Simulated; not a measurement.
**Nudged elastic band run: CHBrOSi**

The input (input.yaml):

```yaml
crystal:
  periodic: [false, false, false]
  atoms:
    - { symbol: O, position_ang: [0.888756, 0.737489, 0.833676] }
    - { symbol: C, position_ang: [0.439641, 0.024568, -0.110751] }
    - { symbol: Si, position_ang: [-0.01205, -1.023807, -1.420946] }
    - { symbol: Br, position_ang: [-1.896156, -1.402327, -0.077315] }
    - { symbol: H, position_ang: [0.579809, 1.664077, 0.775326] }
basis:
  gaussian: { orbitals: def2-SVP }
hamiltonian:
  xc: pbe0
  dispersion: d4
neb:
  order_check: false
  images: 5
  f_tol: 0.05
  max_iterations: 60
  initial_path: idpp
  final_atoms:
    - { symbol: O, position_ang: [0.51345387, 1.27572167, 0.37281132] }
    - { symbol: C, position_ang: [0.32137335, 0.19400229, -0.25544034] }
    - { symbol: Si, position_ang: [0.11541053, -1.20612683, -1.26367895] }
    - { symbol: Br, position_ang: [-1.90440217, -1.39178346, -0.08748083] }
    - { symbol: H, position_ang: [0.95416442, 1.12818633, 1.23377881] }
```

Run as:

```bash
$ dft run input.yaml --threads 1 --pin off --max-ram 2048MiB --backend cpu --events-out ev --progress --plain --runs-dir out
```

Output, in part (warnings, iteration lines, the closing report on the highest movable image, with atoms numbered from 0):

```
NEB end point (image 0): max|allowed force component| = 5.993e-3 eV/Å (the criterion of neb.relax_end_points is 1.000e-2)
NEB end point (image 6): max|allowed force component| = 4.184e-3 eV/Å (the criterion of neb.relax_end_points is 1.000e-2)
NEB iter   1: max|band force component| = 2.369e0 eV/Å  barrier→ = 1.1220 eV  barrier← = 1.1220 eV  Δτ_max = 0.0883 Å  (234 SCF iters)
NEB iter   2: max|band force component| = 6.435e-1 eV/Å  barrier→ = 0.9471 eV  barrier← = 0.9471 eV  Δτ_max = 0.0396 Å  (175 SCF iters)
NEB iter   3: max|band force component| = 5.546e-1 eV/Å  barrier→ = 0.9150 eV  barrier← = 0.9150 eV  Δτ_max = 0.0704 Å  (150 SCF iters)
NEB iter   4: max|band force component| = 4.490e-1 eV/Å  barrier→ = 0.8846 eV  barrier← = 0.8846 eV  CI = image 3  Δτ_max = 0.2000 Å  (171 SCF iters)
NEB iter   5: max|band force component| = 5.003e-1 eV/Å  barrier→ = 0.8288 eV  barrier← = 0.8288 eV  CI = image 3  Δτ_max = 0.1011 Å  (173 SCF iters)
NEB iter   6: max|band force component| = 4.742e-1 eV/Å  barrier→ = 0.7896 eV  barrier← = 0.7896 eV  CI = image 3  Δτ_max = 0.1004 Å  (168 SCF iters)
NEB iter   7: max|band force component| = 7.000e-1 eV/Å  barrier→ = 0.7430 eV  barrier← = 0.7430 eV  CI = image 3  Δτ_max = 0.0501 Å  (167 SCF iters)
NEB iter   8: max|band force component| = 5.865e-1 eV/Å  barrier→ = 0.7178 eV  barrier← = 0.7178 eV  CI = image 3  Δτ_max = 0.1004 Å  (153 SCF iters)
NEB iter   9: max|band force component| = 6.304e-1 eV/Å  barrier→ = 0.6660 eV  barrier← = 0.6660 eV  CI = image 3  Δτ_max = 0.1003 Å  (158 SCF iters)
NEB iter  10: max|band force component| = 6.340e-1 eV/Å  barrier→ = 0.6177 eV  barrier← = 0.6177 eV  CI = image 3  Δτ_max = 0.1002 Å  (149 SCF iters)
NEB iter  11: max|band force component| = 7.896e-1 eV/Å  barrier→ = 0.5806 eV  barrier← = 0.5806 eV  CI = image 3  Δτ_max = 0.0812 Å  (151 SCF iters)
NEB iter  12: max|band force component| = 8.904e-1 eV/Å  barrier→ = 0.5447 eV  barrier← = 0.5447 eV  CI = image 3  Δτ_max = 0.0408 Å  (143 SCF iters)
NEB iter  13: max|band force component| = 7.938e-1 eV/Å  barrier→ = 0.5079 eV  barrier← = 0.5079 eV  CI = image 3  Δτ_max = 0.0407 Å  (145 SCF iters)
NEB iter  14: max|band force component| = 5.456e-1 eV/Å  barrier→ = 0.4748 eV  barrier← = 0.4748 eV  CI = image 3  Δτ_max = 0.0637 Å  (142 SCF iters)
NEB iter  15: max|band force component| = 1.669e-1 eV/Å  barrier→ = 0.4382 eV  barrier← = 0.4382 eV  CI = image 3  Δτ_max = 0.0426 Å  (146 SCF iters)
NEB iter  16: max|band force component| = 1.194e-1 eV/Å  barrier→ = 0.4288 eV  barrier← = 0.4288 eV  CI = image 3  Δτ_max = 0.0815 Å  (143 SCF iters)
NEB iter  17: max|band force component| = 2.285e-1 eV/Å  barrier→ = 0.4295 eV  barrier← = 0.4295 eV  CI = image 3  Δτ_max = 0.0403 Å  (143 SCF iters)
NEB iter  18: max|band force component| = 1.890e-1 eV/Å  barrier→ = 0.4273 eV  barrier← = 0.4273 eV  CI = image 3  Δτ_max = 0.0404 Å  (139 SCF iters)
NEB iter  19: max|band force component| = 3.527e-1 eV/Å  barrier→ = 0.4270 eV  barrier← = 0.4270 eV  CI = image 3  Δτ_max = 0.0202 Å  (138 SCF iters)
NEB iter  20: max|band force component| = 7.654e-2 eV/Å  barrier→ = 0.4270 eV  barrier← = 0.4270 eV  CI = image 3  Δτ_max = 0.0133 Å  (126 SCF iters)
NEB iter  21: max|band force component| = 3.006e-2 eV/Å  barrier→ = 0.4270 eV  barrier← = 0.4270 eV  CI = image 3  Δτ_max = 0.0000 Å  (268 SCF iters)
Total energy: -80993.36481567 eV, -2976.4512577015 hartree
Atom 0 at     0.831855     0.863798     0.373864 Å, force    -0.000261    -0.000773    -0.000472 eV/Å
Atom 1 at     0.255071    -0.177434    -0.206479 Å, force     0.000256     0.000606     0.000348 eV/Å
Atom 2 at     0.390158    -1.563112    -1.253631 Å, force     0.000292    -0.000535    -0.000473 eV/Å
Atom 3 at    -1.687570    -0.481007     0.164572 Å, force    -0.000216     0.000091     0.000134 eV/Å
Atom 4 at     0.210487     1.357755     0.921663 Å, force    -0.000072     0.000612     0.000463 eV/Å
Dipole moment:    -0.057327     0.264842     0.209732 e Å
```

The forces met the threshold. A vibrational analysis at the climbing image gives one clearly imaginary mode, 443i cm⁻¹: a first-order saddle point.

Final band:

```tsv
image	path coordinate (Å)	energy (kJ/mol)
0	0.00	0.0
1	0.48	5.6
2	0.96	26.4
3	1.44	41.2
4	1.91	26.3
5	2.39	5.5
6	2.87	0.0
```

Time of the run: 4.7 min on 1 CPU thread of a shared host.
